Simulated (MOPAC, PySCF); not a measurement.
[Cd(OCH3)(Br)], neutral singlet in the gas phase. 

Cartesian coordinates (Å):
```xyz
7

Cd     0.0257    -0.0294    -0.0206
O      0.3102    -1.3995     1.3673
C     -0.2484    -1.3005     2.6501
H      0.0956    -0.4131     3.2215
H      0.0620    -2.1905     3.2291
H     -1.3583    -1.2879     2.6560
Br    -0.2066     1.5296    -1.8349
```
Charge 0, multiplicity 1.

All levels are single points at this geometry (r2SCAN-D4/def2-SVP); Pople sets use spherical d functions. Orbital energies aren't observables, and empty levels follow the basis.

```json
[
 {"level": "B3LYP-D3(BJ)/def2-TZVP in PySCF", "HOMO (eV)": "-7.25", "LUMO (eV)": "-2.24", "gap (eV)": "5.01", "dipole (D)": "1.39", "vertical IE, Delta-SCF (eV)": "–"},
 {"level": "TPSSh-D3(BJ)/def2-TZVP in PySCF", "HOMO (eV)": "-6.66", "LUMO (eV)": "-2.27", "gap (eV)": "4.39", "dipole (D)": "1.45", "vertical IE, Delta-SCF (eV)": "–"},
 {"level": "B3LYP/6-31G* (LANL2DZ on Cd) in PySCF", "HOMO (eV)": "-6.90", "LUMO (eV)": "-2.16", "gap (eV)": "4.74", "dipole (D)": "1.67", "vertical IE, Delta-SCF (eV)": "9.26"},
 {"level": "B3LYP/LANL2DZ in PySCF", "HOMO (eV)": "-6.93", "LUMO (eV)": "-2.23", "gap (eV)": "4.71", "dipole (D)": "1.96", "vertical IE, Delta-SCF (eV)": "–"},
 {"level": "BP86/6-31G* (LANL2DZ on Cd) in PySCF", "HOMO (eV)": "-5.75", "LUMO (eV)": "-2.78", "gap (eV)": "2.97", "dipole (D)": "1.77", "vertical IE, Delta-SCF (eV)": "–"},
 {"level": "PBE/6-31G* (LANL2DZ on Cd) in PySCF", "HOMO (eV)": "-5.62", "LUMO (eV)": "-2.67", "gap (eV)": "2.95", "dipole (D)": "1.76", "vertical IE, Delta-SCF (eV)": "8.91"},
 {"level": "HF/6-31G* (LANL2DZ on Cd) in PySCF", "HOMO (eV)": "-11.02", "LUMO (eV)": "1.26", "gap (eV)": "12.28", "dipole (D)": "1.66", "vertical IE, Delta-SCF (eV)": "8.60"},
 {"level": "PM6 in MOPAC", "HOMO (eV)": "-9.77", "LUMO (eV)": "-0.87", "gap (eV)": "8.90", "dipole (D)": "2.10", "vertical IE, Delta-SCF (eV)": "–"},
 {"level": "PM7 in MOPAC", "HOMO (eV)": "-10.23", "LUMO (eV)": "-1.43", "gap (eV)": "8.80", "dipole (D)": "2.08", "vertical IE, Delta-SCF (eV)": "–"}
]
```
